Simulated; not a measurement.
Reaction (ligand exchange at a B–N bond): `BN[SiH2][SiH3]` + `CC(O)[SeH]` → `B[Se]C(C)O` + `N[SiH2][SiH3]`

Calculated with an electronic-structure code (gas phase, PBE0-D4/def2-TZVP geometries, no zero-point term in ΔE). CCSD(T)/CBS adds triple-zeta CCSD(T) − MP2 to the extrapolated MP2 energy (def2 sets, frozen cores). This one scheme is used for every species. Functionals use def2-TZVPP. B3LYP here is the variant with VWN-RPA as its local correlation; programs differ in this. For Se outer-core shells are correlated without core-valence functions, which leaves a few kJ/mol of doubt a bond. Scalar relativity is left out up to krypton. One conformer a species, not always the lowest.

```tsv
level	ΔE (eV)
PBE0-D4	0.26
PBE0	0.26
B3LYP	0.33
SCS-MP2/def2-TZVPP	0.33
CCSD/def2-TZVPP	0.34
HF/def2-QZVPP	0.45
MP2/def2-QZVPP	0.27
CCSD/CBS(def2)	0.31
```

(1) What does CCSD(T)/CBS give? (An estimate is asked.)

Largest T1 diagnostic among the species: 0.013.

## Answers

(1) The calculation gave: +0.28 eV. The listed levels differ from it by -0.02, -0.02, 0.05, 0.05, 0.06, 0.17, -0.01, 0.03 eV.

From PBE to PBE0 (25 % exact exchange), in def2-TZVPP and without D4, ΔE moves by +0.04 eV. In def2-TZVPP, CCSD(T) changes the Hartree–Fock value by −0.12 eV (the triples alone add −0.03 eV) and MP2 changes it by −0.16 eV.

CCSD(T)/CBS has its own doubt, a few kJ/mol and more with outer-core shells, so smaller differences from it don't rank the levels.

Wall times of runs on species here (10 to 12 atoms): PBE0-D4/def2-TZVPP single point (4 runs), 2.2 to 7.5 s each on 2 to 4 threads; PBE0-D4/def2-TZVP vibrational analysis, 2 min on 4 threads. They ran on Arm Neoverse V1 or Arm Neoverse V2 (where recorded). Some hosts were shared, so the times are rough. The program was a development build.
